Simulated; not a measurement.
## One reagent, a row of partners

Four-centre ligand exchange: SiH₄O ([OH][SiH3]) meets different compounds of Si. Each row is one chosen step, not always the lowest open to these reactants.

Gas-phase electronic energies, without zero-point energy, by CCSD(T) at an estimated basis limit (MP2 extrapolated from triple and quadruple zeta, plus CCSD(T) − MP2 in triple zeta); the program, def2-TZVPP and QZVPP, frozen cores, on PBE0-D4/def2-TZVP structures. Extrapolation: Hartree–Fock as exp(−7.88 √X), correlation as X^−2.97. All energies, in eV, count from the separated reactants, without counterpoise correction; the start and end structures are the complexes reached by relaxing down from the saddle, and deeper ones may exist. Brackets give SMILES, or, where every atom is bracketed, only which atoms are joined. Steps whose reference was doubtful or whose search ended elsewhere are left out.

| reactants | products | broken | formed | start structure | saddle | end structure | saddle by PBE0-D4/TZ |
| --- | --- | --- | --- | --- | --- | --- | --- |
| CH₆Si ([CH3][SiH3]) + SiH₄O ([OH][SiH3]) | Si₂H₆O ([SiH3][O][SiH3]) + CH₄ | C–Si, H–O | C–H, O–Si | -0.105 | 1.968 | -1.196 | 1.786 |
| Si₂H₆ ([SiH3][SiH3]) + SiH₄O ([OH][SiH3]) | Si₂H₆O ([SiH3][O][SiH3]) + SiH₄ | H–O, Si–Si | H–Si, O–Si | -0.114 | ? | -1.147 | 1.535 |
| C₂H₉NSi (CN(C)[SiH3]) + SiH₄O ([OH][SiH3]) | Si₂H₆O ([SiH3][O][SiH3]) + C₂H₇N (CNC) | H–O, N–Si | H–N, O–Si | -0.354 | 0.379 | -0.877 | 0.292 |

(1) What is the height of the saddle for Si₂H₆ ([SiH3][SiH3]) + SiH₄O ([OH][SiH3])? (An estimate is asked for; the value comes from the calculation.)

(2) How do the PBE0-D4 saddles lie against the coupled-cluster estimate?

T1 diagnostic: at most 0.014.

For scale, one of the runs: CCSD(T)/def2-TZVPP, 390 basis functions, launched by `dft run in.yaml --threads 4 --pin off --events-out ev --progress --plain --max-ram 41984MiB --backend cuda --devices 0, --max-vram 37GiB`. The run took 2 min on 4 CPU threads of an AMD EPYC 7R13 and a share of one NVIDIA H100 (shared host), with 1.7 GiB of host memory at its peak.

Answers

(1) By the calculation: 1.716 eV relative to the separated reactants, between the members at 0.379 and 1.968; above its start structure the barrier is 1.716 − (-0.114) ≈ 1.830 eV.

(2) All lower, by 0.087 to 0.182 eV.
